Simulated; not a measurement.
The first iterations of a band of CH4F2GeO2 (10 atoms, charge 0, multiplicity 1).

Method: RKS B3LYP-D4/def2-SVP.

- movable images: 5
- climbing image: yes
- spring: 5.0 eV/Å²
- optimiser: quadratic models (default)
- start path: through a guess of the saddle point
- force threshold: 0.05 eV/Å
- iteration limit: 60
- end points: relaxed

Initial state:

```xyz
10
Properties=species:S:1:pos:R:3
O -0.221 -0.074 1.738
C -1.006 0.107 0.618
F -1.312 -1.146 0.096
O -0.327 0.842 -0.294
Ge 1.165 0.204 -1.077
F 0.656 -0.411 -2.624
H -0.692 -0.647 2.360
H -1.974 0.597 0.837
H 1.774 -0.963 -0.299
H 2.021 1.441 -1.351
```

Final state:

```xyz
10
Properties=species:S:1:pos:R:3
O -1.006 0.915 1.157
C -0.340 -0.197 0.723
F -0.167 -1.079 1.754
O 0.913 0.234 0.286
Ge 1.293 0.252 -1.986
F -0.498 0.159 -2.140
H -1.918 0.685 1.384
H -0.823 -0.726 -0.112
H 1.486 -1.343 -1.830
H 1.141 1.048 0.766
```

| iteration | highest image above the first end (eV) | largest band force component (eV/Å) |
| --- | --- | --- |
| 1 | 5.958 | 16.945 |
| 2 | 2.936 | 3.725 |
| 3 | 2.594 | 1.988 |
| 4 | 2.322 | 1.322 |
| 5 | 1.789 | 1.223 |
| 6 | 1.650 | 1.412 |
| 7 | 1.415 | 0.859 |
| 8 | 1.614 | 1.541 |
| 9 | 2.064 | 1.608 |
| 10 | 2.557 | 1.722 |
| 11 | 2.620 | 1.620 |
| 12 | 2.762 | 1.138 |
| 13 | 2.531 | 1.706 |

Q: Does the band converge within its limit, and where does its top end?

A: It converged. It ended after 40 iterations with the highest image 2.620 eV above the first end. Neighbouring images differ by up to 2.5 eV, so the band resolves the path poorly. A vibrational analysis at the climbing image gives one clearly imaginary mode, 1404i cm⁻¹: a first-order saddle point. The orbitals stay closed-shell, which can raise the energy where a bond breaks towards radicals; this wasn't checked here.

Run time: 4.5 min on 2 threads of AMD EPYC 9R45 96-Core Processor (Zen 5) (shared host), peak memory 0.37 GiB.
